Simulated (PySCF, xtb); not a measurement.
CH6AlOP, SMILES [CH3][Al]([OH])[PH2].

GFN2-xTB (xtb 6.7.1) at its own geometry gives an orbital gap of 3.45 eV and a dipole moment of 1.93 D.

Geometry optimised at B3LYP-D3(BJ)/def2-SVP. The structure was generated by enumeration; whether it is a known compound was not checked. The values are those of a single conformer.

Q: What does PBE0/def2-TZVP in PySCF give? (Estimate from the structure and the level; the computed values follow.)

A: gap 6.63 eV (levels -7.04 and -0.42 eV), dipole 0.64 D.
